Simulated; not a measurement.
Reactions of C2H6OSi (`C[SiH]1CO1`).

Calculated with an electronic-structure code (gas phase, PBE0-D4/def2-TZVP geometries, no zero-point term in ΔE). CCSD(T)/CBS is the MP2 limit (def2-TZVPP, def2-QZVPP) plus CCSD(T) − MP2 in def2-TZVPP, frozen cores. This one scheme is used for every species. Functionals use def2-TZVPP. Elements past krypton have def2 core potentials. For Br, Te outer-core shells are correlated without core-valence functions, which leaves a few kJ/mol of doubt a bond. Scalar relativity is left out up to krypton. Each species was taken in one conformer, which may not be the lowest.

| reaction | PBE0-D4 (kJ/mol) | r2SCAN-D4 (kJ/mol) | ωB97M-V (kJ/mol) | MP2/CBS(def2) (kJ/mol) |
| --- | --- | --- | --- | --- |
| `C[SiH]1CO1` + H₂Te → `[TeH][SiH]1CO1` + CH₄ | -67 | -66 | -58 | -75 |
| `C[SiH]1CO1` + H₂S → `S[SiH]1CO1` + CH₄ | -65 | -67 | -61 | -68 |
| `C[SiH]1CO1` → `CO[Si]C` | 10 | 20 | -2 | 17 |
| `C[SiH]1CO1` → `OC1C[SiH2]1` | 132 | 143 | 139 | 145 |
| `C[SiH]1CO1` + HCl → `Cl[SiH]1CO1` + CH₄ | -98 | -103 | -100 | -104 |
| `C[SiH]1CO1` + `COB(S)Br` → `C[Si]1(S)CO1` + `COBBr` | -9 | -8 | -10 | -9 |
| `C[SiH]1CO1` → `O=CC[SiH3]` | 35 | 39 | 32 | 44 |
| `C[SiH]1CO1` → `C[SiH2]C=O` | 39 | 42 | 36 | 48 |
| `C[SiH]1CO1` + `[SiH3]S` → `[SiH3]S[SiH]1CO1` + CH₄ | -72 | -73 | -68 | -77 |
| `C[SiH]1CO1` → `O/C=C/[SiH3]` | 55 | 58 | 56 | 64 |

Task: Give the CCSD(T)/CBS values in the same order. (Best estimate.)

Result: Computed: -67, -63, 4, 141, -99, -10, 33, 36, -71, 54 kJ/mol.

Largest T1 diagnostic: 0.014, for `O=CC[SiH3]`.

Wall times of runs on species here (2 to 11 atoms): PBE0-D4/def2-TZVPP single point (18 runs), 0.2 to 3.8 s each; B97M-V/def2-TZVPP single point (15 runs), 0.55 to 14 s each; MP2/def2-QZVPP single point (14 runs), 5.5 to 32 s each; PBE0-D4/def2-TZVP vibrational analysis (15 runs), 1.5 s to 3 min each. They ran on 2 to 4 threads of various AMD EPYC, Arm Neoverse and Intel Xeon processors (where recorded). Some hosts were shared with other jobs. The program was a development build.
